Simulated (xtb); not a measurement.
Intended: F$_{6}$Se, charge -1, doublet, geometry from GFN2-xTB (a state made from the parent by changing its charge; the spin is typed, not shown lowest), atoms displaced at random by about 0.06 Å a coordinate, xtb 6.7.1 with GFN2-xTB.

xtb was given this input:
```
$ xtb mol.xyz --gfn 2 --chrg -1 --uhf 1 --opt --cycles 2 --json

# file mol.xyz
7

F      1.13205187    -1.76464031    -0.26181803
Se     0.08850802     0.09416482    -0.05044828
F      1.42357253     1.57056781    -0.16720665
F     -1.27742765    -1.09202279     0.37841119
F     -1.18894028     0.10119744    -1.62818462
F      0.62847610    -0.08021808     1.55937238
F     -1.07932119     1.34941177     0.50835798
```

What the program printed (banner, timings and long lists left out):

```
     6   9 F        0.782    -0.195    11.187     3.951
     7   9 F        0.779    -0.218    11.420     3.992

 Mol. C6AA /au·bohr⁶  :       1217.142595
 Mol. C8AA /au·bohr⁸  :      42716.206502
 Mol. α(0) /au        :         50.153889

Wiberg/Mayer (AO) data.
largest (>0.10) Wiberg bond orders for each atom

 ---------------------------------------------------------------------------
     #   Z sym  total        # sym  WBO       # sym  WBO       # sym  WBO
 ---------------------------------------------------------------------------
     1   9 F    1.009 --     2 Se   0.664     5 F    0.119
     2  34 Se   5.020 --     6 F    1.026     7 F    0.986     4 F    0.958
                             3 F    0.725     1 F    0.664     5 F    0.661
     3   9 F    1.052 --     2 Se   0.725     5 F    0.102
     4   9 F    1.186 --     2 Se   0.958
     5   9 F    1.012 --     2 Se   0.661     1 F    0.119     3 F    0.102
     6   9 F    1.236 --     2 Se   1.026
     7   9 F    1.202 --     2 Se   0.986
 ---------------------------------------------------------------------------

Topologies differ in total number of bonds
Writing topology from bond orders to xtbtopo.mol

molecular dipole:
                 x           y           z       tot (Debye)
 q only:        0.011       0.012       0.171
   full:       -0.007       0.044       0.346       0.887
molecular quadrupole (traceless):
                xx          xy          yy          xz          yz          zz
 q only:       -0.637       0.230      -1.812      -2.194       0.344       2.449
  q+dip:       -0.682       0.245      -2.009      -2.567       0.403       2.691
   full:       -0.710       0.254      -2.093      -2.598       0.396       2.803

optimized geometry written to: xtbopt.xyz

           -------------------------------------------------
          | TOTAL ENERGY              -31.856124087986 Eh   |
          | GRADIENT NORM               0.012743677679 Eh/α |
          | HOMO-LUMO GAP               5.611139850966 eV   |
           -------------------------------------------------

normal termination of xtb
```

**Question.** What went wrong, and how is it mended?

**Answer.** --cycles 2 stops the optimiser early. The run doesn't converge: `*** FAILED TO CONVERGE GEOMETRY OPTIMIZATION IN 2 ITERATIONS ***`. Mend: leave the default.
```diff
-$ xtb mol.xyz --gfn 2 --chrg -1 --uhf 1 --opt --cycles 2 --json
+$ xtb mol.xyz --gfn 2 --chrg -1 --uhf 1 --opt --json
```
The mended run converges to -31.85672 Eh.
